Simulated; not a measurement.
`C[Si](C)(C)OBF` + NH₃ → `C[Si](C)(C)N` + `OBF`  (ligand exchange at the Si–O bond)

Computed with an electronic-structure code on PBE0-D4/def2-TZVP structures; ΔE is electronic, products minus reactants. CCSD(T)/CBS adds triple-zeta CCSD(T) − MP2 to the extrapolated MP2 energy (def2 sets, frozen cores). This one scheme is used for every species. Functionals use def2-TZVPP. B3LYP here is the variant with VWN-RPA as its local correlation; programs differ in this. HSE06 is defined as in plane-wave codes. Each species was taken in one conformer, which may not be the lowest.

```
             level  ΔE (kJ/mol)  difference from CCSD(T)/CBS
       LDA (SPW92)         48.5                         -9.1
            PBE-D4         51.2                         -6.4
         revPBE-D4         50.3                         -7.3
           BLYP-D4         57.0                         -0.6
         r2SCAN-D4         57.5                         -0.1
            B97M-V         61.2                          3.6
           PBE0-D4         53.0                         -4.6
          B3LYP-D4         58.4                          0.8
        r2SCANh-D4         57.5                         -0.1
        r2SCAN0-D4         57.3                         -0.3
          HSE06-D4         52.8                         -4.8
          BHLYP-D4         61.5                          3.9
           ωB97X-V         57.1                         -0.5
           ωB97M-V         56.3                         -1.3
            B2PLYP         56.0                         -1.6
          PBE-QIDH         53.6                         -4.0
            revPBE         48.1                         -9.5
              BLYP         53.3                         -4.3
            r2SCAN         56.6                         -1.0
              PBE0         50.8                         -6.8
             B3LYP         55.0                         -2.6
           r2SCANh         56.5                         -1.1
           r2SCAN0         56.2                         -1.4
             HSE06         50.6                         -7.0
         CAM-B3LYP         56.2                         -1.4
           LC-ωPBE         51.7                         -5.9
RPA@PBE/def2-TZVPP         56.9                         -0.7
       HF/def2-SVP         56.0                         -1.6
      MP2/def2-SVP         51.3                         -6.3
     CCSD/def2-SVP         52.6                         -5.0
  CCSD(T)/def2-SVP         52.6                         -5.0
     HF/def2-TZVPP         61.6                          4.0
    MP2/def2-TZVPP         55.2                         -2.4
SCS-MP2/def2-TZVPP         56.6                         -1.0
   CCSD/def2-TZVPP         57.0                         -0.6
    MP2/def2-QZVPP         56.2                         -1.4
SCS-MP2/def2-QZVPP         57.3                         -0.3
      HF/CBS(def2)         62.7                          5.1
     MP2/CBS(def2)         56.3                         -1.3
    CCSD/CBS(def2)         58.1                          0.5
       CCSD(T)/CBS         57.6                            0
```

Largest T1 diagnostic among the species: 0.013.

In def2-TZVPP, CCSD(T) changes the Hartree–Fock value by −5.0 kJ/mol (the triples alone add −0.5 kJ/mol) and MP2 changes it by −6.4 kJ/mol. The D4 term adds +3.4 kJ/mol with B3LYP and +2.2 kJ/mol with PBE0; it sums over pairs of atoms, weighted by their polarisabilities, and B3LYP, whose exchange is more repulsive, gets the larger term. From BLYP to BHLYP (50 % exact exchange), in def2-TZVPP and without D4, ΔE moves by +4.8 kJ/mol.

CCSD(T)/CBS has its own doubt, a few kJ/mol and more with outer-core shells, so smaller differences from it don't rank the levels.

Wall times of runs on species here (4 to 17 atoms): revPBE-D4/def2-TZVPP single point (4 runs), 0.56 to 3.6 s each on 2 to 8 threads, plus one NVIDIA H100 GPU for one of the runs; LC-wPBE/def2-TZVPP single point (3 runs), 0.75 to 4.2 s each on 2 to 8 threads, plus one NVIDIA H100 GPU for one of the runs; B3LYP-D4/def2-TZVPP single point (4 runs), 0.83 to 6.5 s each on 2 to 8 threads, plus one NVIDIA H100 GPU for one of the runs; r2SCAN-D4/def2-TZVPP single point (4 runs), 1.4 to 4.8 s each on 2 to 8 threads, plus one NVIDIA H100 GPU for one of the runs; CCSD(T)/def2-TZVPP single point (4 runs), 1.6 s to 3.9 min each on 2 to 8 threads, plus one NVIDIA H100 GPU for one of the runs; CCSD(T)/def2-QZVPP single point (2 runs), 10 to 80 s each on 2 threads. They ran on AMD EPYC 7R13 or Arm Neoverse V2 (where recorded). Some hosts and some GPUs were shared, so the times are rough. The program was a development build.
